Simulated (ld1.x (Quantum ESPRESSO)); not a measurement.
## Logarithmic derivatives: americium (Am), TM semilocal

```json
{
  "Element": "americium",
  "Generator": "ld1.x (Quantum ESPRESSO) 7.5",
  "Type": "norm-conserving Troullier–Martins (semilocal form)",
  "Functional": "PBE",
  "Relativity": "scalar-relativistic",
  "Frozen core": "[Rn]",
  "Valence charge": "9",
  "Reference configuration": "5f7 6d0 7s1.75 7p0.25",
  "Partial waves": "7p (bound): rc 3.40 bohr; 6d (bound, empty): rc 2.85 bohr; 5f (bound): rc 1.65 bohr; 7s (bound): rc 2.60 bohr",
  "Local potential": "the s channel",
  "Core correction": "a·sin(br)/r model core inside 1.70 bohr"
}
```

The phase is arctan(r·u′/u) with u = r·R(r), unwrapped; energies in Ry, scanned from -2 to 5 Ry. A pole is an energy at which the radial function vanishes at the test radius. The pseudo phase is shifted by a multiple of π to meet the all-electron one at the reference energy, and phase errors are pseudo minus all-electron; the curves can meet again beyond the range given. Levels narrower than the energy grid can be missing from the lists of poles.

```json
{"channel": "s", "radius (bohr)": "3.68", "reference energy (Ry)": "-0.30", "poles, all-electron": "0.83", "poles, pseudo": "0.54, 1.67", "unbroken range about the reference energy with phases within 0.05 rad": "below 0.4", "phase error 1 Ry above the reference energy (rad)": "-0.127"}
{"channel": "p", "radius (bohr)": "3.68", "reference energy (Ry)": "-0.08", "poles, all-electron": "-1.67, 2.02", "poles, pseudo": "0.66, 3.26", "unbroken range about the reference energy with phases within 0.05 rad": "-1.3 to 0.1", "phase error 1 Ry above the reference energy (rad)": "-0.772"}
{"channel": "d", "radius (bohr)": "3.68", "reference energy (Ry)": "-0.11", "poles, all-electron": "0.36, 3.92", "poles, pseudo": "0.36, 3.73", "unbroken range about the reference energy with phases within 0.05 rad": "below 1.5", "phase error 1 Ry above the reference energy (rad)": "-0.005"}
{"channel": "f", "radius (bohr)": "3.68", "reference energy (Ry)": "-0.22", "poles, all-electron": "-0.18, 2.51", "poles, pseudo": "-0.18, 2.54", "unbroken range about the reference energy with phases within 0.05 rad": "below 3.9", "phase error 1 Ry above the reference energy (rad)": "+0.006"}
```

Phases in the s channel:

```tsv
E (Ry)	all-electron	pseudo
-2.00	1.339	1.336
-1.76	1.315	1.312
-1.52	1.284	1.279
-1.28	1.237	1.232
-1.04	1.163	1.157
-0.80	1.026	1.019
-0.56	0.696	0.689
-0.32	-0.208	-0.208
-0.08	-1.031	-1.040
0.16	-1.324	-1.347
0.40	-1.454	-1.498
0.64	-1.529	-1.628
0.88	-1.581	-2.064
1.12	-1.623	-4.457
1.36	-1.662	-4.635
1.60	-1.702	-4.699
1.84	-1.747	-4.740
2.08	-1.808	-4.773
2.32	-1.899	-4.806
2.56	-2.068	-4.840
2.80	-2.470	-4.881
3.04	-3.405	-4.937
3.28	-4.091	-5.023
3.52	-4.350	-5.185
3.76	-4.471	-5.593
4.00	-4.540	-6.606
4.24	-4.586	-7.288
4.48	-4.619	-7.529
4.72	-4.644	-7.640
4.96	-4.665	-7.704
```

Timing: the run behind this took 3.3 s of wall time on one thread (processor not recorded).
